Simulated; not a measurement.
Results of a calculation; reference values are marked as such.
Isoelectronic series with 37 electrons, all held in the configuration [Kr] 5s1, which need not be the ground one along the series. Level of theory: scalar-relativistic Kohn-Sham, PBEsol, spin-polarised, spherical densities, finite nucleus; open shells are filled with parallel spins first (spin-orbit coupling, left out, can overturn this in heavy ions); Fermi nuclear charge, rms radius of each element as measured or else 0.836 A^(1/3) + 0.57 fm (a radial shooting solver on a logarithmic mesh with Libxc functionals). Total energies (hartree) and orbital eigenvalues (eV):

Rb: E (hartree) -2979.32183; 5s up -2.4505; 4p down -15.8519; 4p up -15.9318; 4s down -31.7979
Mo5+: E (hartree) -4040.64303; 5s up -50.1880; 4p down -104.9302; 4p up -105.2256; 4s down -132.2932
Ag10+: E (hartree) -5281.62341; 5s up -132.0083; 4p down -244.2727; 4p up -244.7241; 4s down -284.4144
Te15+: E (hartree) -6706.10846; 5s up -244.6915; 4p down -429.9574; 4p up -430.5510; 4s down -484.8042
La20+: E (hartree) -8319.2012; 5s up -387.8037; 4p down -661.2785; 4p up -662.0096; 4s down -733.4866
Sm25+: E (hartree) -10127.0588; 5s up -561.6129; 4p down -938.3005; 4p up -939.1680; 4s down -1031.418
Ho30+: E (hartree) -12137.0835; 5s up -766.7550; 4p down -1261.434; 4p up -1262.439; 4s down -1380.118
Hf35+: E (hartree) -14357.9671; 5s up -1004.141; 4p down -1631.305; 4p up -1632.450; 4s down -1781.585
Ir40+: E (hartree) -16800.1369; 5s up -1274.953; 4p down -2048.700; 4p up -2049.988; 4s down -2238.333
Pb45+: E (hartree) -19475.8263; 5s up -1580.652; 4p down -2514.548; 4p up -2515.984; 4s down -2753.439
Fr50+: E (hartree) -22399.5609; 5s up -1923.026; 4p down -3029.912; 4p up -3031.502; 4s down -3330.659
U55+: E (hartree) -25589.2651; 5s up -2304.288; 4p down -3595.987; 4p up -3597.739; 4s down -3974.657
Bk60+: E (hartree) -29067.9053; 5s up -2727.242; 4p down -4214.093; 4p up -4216.018; 4s down -4691.388
No65+: E (hartree) -32860.9121; 5s up -3195.170; 4p down -4885.714; 4p up -4887.824; 4s down -5487.846
Bh70+: E (hartree) -37002.7499; 5s up -3712.342; 4p down -5612.464; 4p up -5614.776; 4s down -6373.247
Cn75+: E (hartree) -41535.5447; 5s up -4284.020; 4p down -6396.127; 4p up -6398.663; 4s down -7359.050

Timing: 16 timed runs behind this took 0.24 to 0.27 s of wall time each (median 0.25 s), on one thread (processor not recorded).
